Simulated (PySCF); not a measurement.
Isomers of C4H6SSi, mass 113.996 u with the commonest isotopes. Method: CAM-B3LYP/def2-SVPD in PySCF (dipole) on a GFN2-xTB geometry, gas phase. One conformer each, none proved a minimum here; rigid rotors.

Question: Order these by out-of-plane moment Σ m c² = (Ia + Ib − Ic)/2, smallest first.
A. `[SH:1][SiH:2]1[CH:3]=[CH:4][CH:5]=[CH:6]1` with H–S1–Si2–C3 51°
B. `[SiH3]C#C[C@@H]1CS1`
C. `[CH:1]#[C:2][C@H:3]1[SiH2:4][CH2:5][S:6]1` with C2–C3–Si4–C5 107°, C3–Si4–C5–S6 9°, Si4–C5–S6–C3 -9°, C2–C3–S6–C5 -110°
D. `[CH:1]#[C:2][C@H:3]1[CH2:4][S:5][SiH2:6]1` with C2–C3–C4–S5 131°, C3–C4–S5–Si6 -8°, C4–S5–Si6–C3 6°, C2–C3–Si6–S5 -127°
E. `[CH:1]#[C:2][C:3](=[CH2:4])[SiH2:5][SH:6]` with C2–C3–Si5–S6 171°, C3–Si5–S6–H -58°

Answer: E (5.56 u·Å²), B (18.28 u·Å²), D (18.93 u·Å²), C (26.46 u·Å²), A (29.44 u·Å²).

Question: Order these by radius of gyration √(Σ m r²/M), largest first.
A. `[CH:1]#[C:2][C@H:3]1[CH2:4][S:5][SiH2:6]1` with C2–C3–C4–S5 131°, C3–C4–S5–Si6 -8°, C4–S5–Si6–C3 6°, C2–C3–Si6–S5 -127°
B. `[SiH3]C#C[C@@H]1CS1`
C. `[CH:1]#[C:2][C:3](=[CH2:4])[SiH2:5][SH:6]` with C2–C3–Si5–S6 171°, C3–Si5–S6–H -58°
D. `[CH:1]#[C:2][C@H:3]1[SiH2:4][CH2:5][S:6]1` with C2–C3–Si4–C5 107°, C3–Si4–C5–S6 9°, Si4–C5–S6–C3 -9°, C2–C3–S6–C5 -110°

Answer: B (2.406 Å), C (2.112 Å), A (1.869 Å), D (1.800 Å).

Question: Order these by rotational constant B, largest first.
A. `[CH:1]#[C:2][C@H:3]1[SiH2:4][CH2:5][S:6]1` with C2–C3–Si4–C5 107°, C3–Si4–C5–S6 9°, Si4–C5–S6–C3 -9°, C2–C3–S6–C5 -110°
B. `[CH:1]#[C:2][C@H:3]1[CH2:4][S:5][SiH2:6]1` with C2–C3–C4–S5 131°, C3–C4–S5–Si6 -8°, C4–S5–Si6–C3 6°, C2–C3–Si6–S5 -127°
C. `C(#C[C@H]1SC1)[SiH3]`
D. `[SH:1][SiH:2]1[CH:3]=[CH:4][CH:5]=[CH:6]1` with H–S1–Si2–C3 51°
E. `[CH:1]#[C:2][C:3](=[CH2:4])[SiH2:5][SH:6]` with C2–C3–Si5–S6 171°, C3–Si5–S6–H -58°

Answer: A (2033 MHz), B (1628 MHz), D (1571 MHz), E (1186 MHz), C (818.3 MHz).

```csv
SMILES,point group,Ia (u·Å²),Ib (u·Å²),Ic (u·Å²),κ,μa (D),μb (D),μc (D)
C#C[C@H]1[SiH2]CS1,C1,147.11,248.59,342.77,-0.43,0.90,1.85,0.22
C#C[C@H]1CS[SiH2]1,C1,106.83,310.38,379.34,-0.83,1.06,0.60,0.72
S[SiH]1C=CC=C1,Cs,99.17,321.71,362.00,-0.91,1.77,0.00,0.37
[SiH3]C#C[C@@H]1CS1,C1,60.47,617.58,641.49,-0.99,0.14,1.55,0.08
C#CC(=C)[SiH2]S,C1,87.62,426.24,502.75,-0.92,1.14,0.40,0.50
```

Run times: 5 timed runs behind this (TDDFT CAM-B3LYP/def2-SVPD; inputs of 12 atoms) needed 48 to 60 s of wall time each (median 58 s), on one thread of Arm Neoverse N1. The hosts were shared with other jobs.
